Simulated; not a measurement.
Geometry optimisation, DFT PBE-D3(BJ), scalar-relativistic, plane waves, PAW.

Input:

```yaml
crystal:
  lattice:
    - [9.864, 0.0, 0.0]
    - [-4.932, 8.542475, 0.0]
    - [0.0, 0.0, 11.0]
  atoms:
    - { symbol: C, position: [0.0, 0.0, 0.0909091] }
    - { symbol: C, position: [0.1666667, 0.0833333, 0.0909091] }
    - { symbol: C, position: [0.0, 0.25, 0.0909091] }
    - { symbol: C, position: [0.1666667, 0.3333333, 0.0909091] }
    - { symbol: C, position: [0.0, 0.5, 0.0909091] }
    - { symbol: C, position: [0.1666667, 0.5833333, 0.0909091] }
    - { symbol: C, position: [0.0, 0.75, 0.0909091] }
    - { symbol: C, position: [0.1666667, 0.8333333, 0.0909091] }
    - { symbol: C, position: [0.25, 0.0, 0.0909091] }
    - { symbol: C, position: [0.4166667, 0.0833333, 0.0909091] }
    - { symbol: C, position: [0.25, 0.25, 0.0909091] }
    - { symbol: C, position: [0.4166667, 0.3333333, 0.0909091] }
    - { symbol: C, position: [0.25, 0.5, 0.0909091] }
    - { symbol: C, position: [0.4166667, 0.5833333, 0.0909091] }
    - { symbol: C, position: [0.25, 0.75, 0.0909091] }
    - { symbol: C, position: [0.4166667, 0.8333333, 0.0909091] }
    - { symbol: C, position: [0.5, 0.0, 0.0909091] }
    - { symbol: C, position: [0.6666667, 0.0833333, 0.0909091] }
    - { symbol: C, position: [0.5, 0.25, 0.0909091] }
    - { symbol: C, position: [0.6666667, 0.3333333, 0.0909091] }
    - { symbol: C, position: [0.5, 0.5, 0.0909091] }
    - { symbol: C, position: [0.6666667, 0.5833333, 0.0909091] }
    - { symbol: C, position: [0.5, 0.75, 0.0909091] }
    - { symbol: C, position: [0.6666667, 0.8333333, 0.0909091] }
    - { symbol: C, position: [0.75, 0.0, 0.0909091] }
    - { symbol: C, position: [0.9166667, 0.0833333, 0.0909091] }
    - { symbol: C, position: [0.75, 0.25, 0.0909091] }
    - { symbol: C, position: [0.9166667, 0.3333333, 0.0909091] }
    - { symbol: C, position: [0.75, 0.5, 0.0909091] }
    - { symbol: C, position: [0.9166667, 0.5833333, 0.0909091] }
    - { symbol: C, position: [0.75, 0.75, 0.0909091] }
    - { symbol: C, position: [0.9166667, 0.8333333, 0.0909091] }
    - { symbol: Ca, position: [0.3339286, 0.798807, 0.3163636] }
basis:
  ecutwfc: 420.0
kpoints:
  mp_grid: { grid: [2, 2, 1] }
hamiltonian:
  xc: pbe
  dispersion: d3bj
scf:
  occupations: { method: gaussian, width: 0.05 }
  lower_state_search: "off"
relax:
  f_tol: 0.03
  max_steps: 60
  adjacent_minimum: "off"
```

Run as:

```bash
$ dft run input.yaml --threads 2 --pin off --max-ram 5120MiB --backend cpu --events-out ev --progress --plain --runs-dir out
```

Where does it end, and by what steps?

The run converged. Limits of this set-up: coarse k mesh, slab without dipole correction. After 9 steps the energy has fallen by 0.122 eV; Ca33 moved furthest, 0.71 Å.

```
step  energy less start (eV)  largest force component (eV/Å)  accepted
   0                  0.0000                           0.444       yes
   1                 -0.0490                           0.193       yes
   2                 -0.0634                           0.097       yes
   3                 -0.0649                           0.039       yes
   4                 -0.0681                           0.082       yes
   5                 -0.0795                           0.155       yes
   6                 -0.0971                           0.194       yes
   7                 -0.1170                           0.091       yes
   8                 -0.1213                           0.041       yes
   9                 -0.1215                           0.024       yes
```

```xyz
33
Lattice="9.8640 0.0000 0.0000 -4.9320 8.5425 0.0000 0.0000 0.0000 11.0000" Properties=species:S:1:pos:R:3
C -0.019 -0.013 1.006
C 1.215 0.702 0.997
C -1.256 2.129 1.007
C -0.020 2.840 0.998
C -2.487 4.263 1.028
C -1.256 4.969 1.009
C -3.718 6.396 1.028
C -2.491 7.109 1.010
C 2.437 -0.004 0.991
C 3.677 0.709 1.010
C 1.217 2.129 1.006
C 2.442 2.836 1.025
C -0.019 4.252 0.990
C 1.217 4.969 1.010
C -1.254 6.397 0.971
C -0.019 7.110 0.865
C 4.913 -0.006 0.972
C 6.148 0.708 1.010
C 3.681 2.127 1.027
C 4.913 2.840 1.026
C 2.448 4.263 1.027
C 3.681 4.974 1.026
C 1.216 6.397 0.973
C 2.452 7.109 1.010
C 7.388 -0.004 0.990
C 8.610 0.702 0.998
C 6.144 2.127 1.027
C 7.383 2.836 1.026
C 4.912 4.262 1.029
C 6.144 4.973 1.027
C 3.679 6.396 1.028
C 4.913 7.115 1.026
Ca -0.025 7.110 3.308
```

Time of the run: 90 s on 2 threads of Intel(R) Xeon(R) Platinum 8375C CPU @ 2.90GHz (Ice Lake) (shared host), peak memory 1.6 GiB.
